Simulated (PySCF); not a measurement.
Si(CCH)3(F) (C6H3FSi), SMILES F[Si](C#C)(C#C)C#C. Atoms are numbered in the order given.

```xyz
11

C     -2.5073    -1.4476     0.6950
C     -1.5002    -0.8661     0.3003
Si     0.0000     0.0000    -0.2748
F      0.0000     0.0000    -1.9104
C      1.5002    -0.8661     0.3003
C      2.5073    -1.4476     0.6950
C      0.0000     1.7323     0.3003
C      0.0000     2.8952     0.6950
H     -3.3958    -1.9606     1.0413
H      3.3958    -1.9606     1.0413
H      0.0000     3.9211     1.0413
```
Charge 0, spin multiplicity 1.

Coordinates come from a PBE-D3(BJ)/def2-SVP optimisation.

These are PBE/def2-TZVP run with PySCF values and carry that method's errors.

ESP charges are fitted to the potential on shells at 1.4 to 2.0 van der Waals radii. Atomic charges (e):

```
atom  Löwdin  Mulliken    IAO  ESP fit  meta-Löwdin
----  ------  --------  -----  -------  -----------
C1     -0.06     -0.10  -0.15    -0.26          ___
C2     -0.14     -0.16  -0.35    -0.23        -0.30
Si3     0.16      0.52   1.36     0.91         1.17
F4      0.04     -0.27  -0.50    -0.29          ___
C5     -0.14     -0.16  -0.35    -0.23        -0.30
C6     -0.06     -0.10  -0.15    -0.26          ___
C7     -0.14     -0.16  -0.35    -0.24        -0.30
C8     -0.06     -0.10  -0.15    -0.26          ___
H9      0.13      0.18   0.21     0.29          ___
H10     0.13      0.18   0.21     0.29          ___
H11     0.13      0.18   0.21     0.29          ___
```

### Question
Some entries are withheld; supply them. (An estimate is asked for; the answer gives what the named calculation found.)

### Answer

- C1, meta-Löwdin: -0.12
- F4, meta-Löwdin: -0.47
- C6, meta-Löwdin: -0.12
- C8, meta-Löwdin: -0.12
- H9, meta-Löwdin: 0.18
- H10, meta-Löwdin: 0.18
- H11, meta-Löwdin: 0.18

Computed Mayer and Wiberg (Löwdin basis) orders of the bonds:
```
bond    Mayer  Wiberg
------  -----  ------
C1–C2    2.59    2.96
C2–Si3   1.06    1.09
Si3–F4   1.18    1.65
Si3–C5   1.06    1.09
C5–C6    2.59    2.96
Si3–C7   1.06    1.09
C7–C8    2.59    2.96
C1–H9    0.98    0.92
C6–H10   0.98    0.92
C8–H11   0.98    0.92
```
